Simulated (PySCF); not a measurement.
# Fm⁹⁶⁺ (fermium, charge +96): Hartree-Fock from Schrödinger to Dirac-Coulomb-Breit

Occupied: 1s1/2, 2s1/2. Hartree-Fock calculated with PySCF 2.14 in an even-tempered Gaussian basis (18 s from 35 bohr⁻², ratio 2.3; 16 p from 41 bohr⁻², ratio 2.3), Gaussian nucleus throughout. NR is non-relativistic, sf-X2C the spin-free one-electron X2C Hamiltonian, X2C adds the bare one-electron spin-orbit term, X2C-SNSO screens it by Boettger's factors, DC is four-component Dirac-Coulomb, and the Gaunt and Breit terms are added at first order (total energies over the DC spinors, levels after relaxing the spinors in that mean field). QED terms are absent. Levels marked empty are virtual spinors of this ion.

```tsv
Hamiltonian	E (hartree)
NR	-12341.8898
sf-X2C	-14716.8379
X2C	-14716.8379
X2C-SNSO	-14716.8379
DC	-14729.0943
DC+Gaunt	-14708.5497
DC+Breit	-14709.0483
```

```tsv
level (eV)	NR	sf-X2C	X2C	X2C-SNSO	DC	DC+Gaunt	DC+Breit
1s1/2	-133272.5	-157239.1	-157239.1	-157239.1	-157526.1	-157037.4	-157043.9
2s1/2	-32532.3	-40034.7	-40034.7	-40034.7	-40077.3	-40012.7	-40019.4
2p1/2 (empty)	-31960.7	-34443.3	-39296.1	-39158.7	-39220.8	-39105.8	-39118.4
2p3/2 (empty)	-31960.7	-34443.3	-32892.7	-32920.4	-32928.6	-32876.2	-32889.3
3s1/2 (empty)	-14161.9	-16669.7	-16669.7	-16669.7	-16681.3	-16663.8	-16666.5
```

Q: How large are the two-electron picture-change error of X2C and the Breit correction in the total energy?

A: X2C-1e lies 12.2564 hartree above Dirac-Coulomb; Gaunt adds 20.5446 and the full Breit term 20.0460 hartree.

```tsv
interval (eV)	X2C	X2C-SNSO	DC	DC+Gaunt	DC+Breit
2p3/2 − 2p1/2	6403	6238	6292	6230	6229
```

Weight of the small component: 1s1/2 0.156, 2s1/2 0.0395, 2p1/2 0.0393, 2p3/2 0.0328, 3s1/2 0.0164.

Koopmans' value for the highest occupied level at DC+Breit: 40019.4 eV, against an ionisation energy of 40000 ± 400 eV (theoretical estimate listed by NIST; NIST Atomic Spectra Database, ionization energies); the former lacks relaxation, correlation, QED and recoil.

The whole ladder took 130 s of wall time on 1 thread of Intel(R) Xeon(R) Platinum 8375C CPU @ 2.90GHz (shared host), launched as `OMP_NUM_THREADS=1 python relrun2.py TASK.json OUT` (a driver that calls PySCF for each Hamiltonian).

Dirac-Coulomb iterations, started from the X2C spinors:

```
with_ssss True, with_gaunt False, with_breit False
light speed = 137.03599967994
init E= -14417.3461636837
cycle= 1 E= -14729.0935933299  delta_E= -312  |g|=  7.1  |ddm|= 0.184
cycle= 2 E= -14729.0942909214  delta_E= -0.000698  |g|= 0.0119  |ddm|= 0.00121
cycle= 3 E= -14729.0942909311  delta_E= -9.66e-09  |g|= 2.72e-05  |ddm|= 9.41e-06
```
